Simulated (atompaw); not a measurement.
Pseudopotential generation for Np (Z = 93): PAW (atompaw), PBE, scalar-relativistic.

atompaw 4.2.0.5 input, output lines left out:

```
Np 93
GGA-PBE scalarrelativistic loggrid 2001 logderivrange -5 5 251
7 7 6 5 0 0
7 1 0
6 2 0
5 3 5
0 0 0
c
c
c
c
c
v
v
c
c
c
c
v
v
c
c
c
v
c
v
3
3.00 2.85 2.90 2.05
n
n
y
2.55
n
y
0.55
n
bloechl sinc
4 -0.5 troulliermartins
```

All-electron outer shells of the reference configuration (PBE, scalar-relativistic, ld1.x):

| shell | level (eV) | outermost node (bohr) | outermost maximum (bohr) |
| --- | --- | --- | --- |
| 5p | -213.22 | 0.40 | 0.69 |
| 5d | -100.71 | 0.42 | 0.78 |
| 6s | -47.19 | 0.76 | 1.32 |
| 6p | -21.87 | 0.87 | 1.60 |
| 7s | -3.83 | 1.73 | 3.55 |
| 6d | -1.46 | 1.05 | 2.50 |
| 5f | -1.40 | 0.43 | 1.03 |
| 7p | -0.99 | 2.22 | 5.17 |

Q: Does the generator finish with these settings?

A: Yes, a potential is produced.

Q: Estimate the cutoffs (Ry, on a coarse ladder) from which the occupation-weighted sum of valence levels, in a spherical-Bessel basis at the reference potential, stays within 10 and 1 mRy of its value at 400 Ry.

A: 30 Ry and 35 Ry.

Q: What does a ghost test show?

A: No extra level below or beside the all-electron valence levels (s, p, d, f tested).

Q: Is the overlap operator S = 1 + Σ q|β⟩⟨β| positive definite (Bessel basis up to 400 Ry)?

A: Yes: its lowest eigenvalue is 0.46 (s channel).

Q: Which valence shell sets the plane-wave cutoff?

A: 5f: its level needs 30 Ry to come within 1 mRy, against 21 Ry for 6s.

The atompaw run behind this needed 65 s of wall time on one thread (processor not recorded).
